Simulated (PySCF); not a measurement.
The same groups moved round the core (naphthalene chloro+silyl). All species are isolated molecules in the gas phase. Strings in code marks are SMILES.

Method: PBE0-D4/def2-TZVP // PBE0-D4/def2-SVP run with PySCF. Excitations are Tamm–Dancoff values on a coarser integration grid. The basis has no diffuse functions, so Rydberg states are missing or too high.

| species | HOMO–LUMO gap (eV) | S1 excitation (TDA) (eV) | S1 oscillator strength |
|---|---|---|---|
| `[SiH3]c1c(Cl)ccc2ccccc12` | 4.93 | 4.37 | 0.025 |
| `[SiH3]c1cc(Cl)c2ccccc2c1` | ___ | 4.35 | 0.028 |
| `c1([SiH3])cc2c(cc1)ccc(Cl)c2` | ___ | 4.28 | ___ |
| `[SiH3]c1cccc2c(Cl)cccc12` | 4.82 | 4.34 | 0.162 |

Q: Complete the blanks.

A: 
- `[SiH3]c1cc(Cl)c2ccccc2c1`, HOMO–LUMO gap (eV): 4.89
- `c1([SiH3])cc2c(cc1)ccc(Cl)c2`, HOMO–LUMO gap (eV): 4.97
- `c1([SiH3])cc2c(cc1)ccc(Cl)c2`, S1 oscillator strength: 0.012
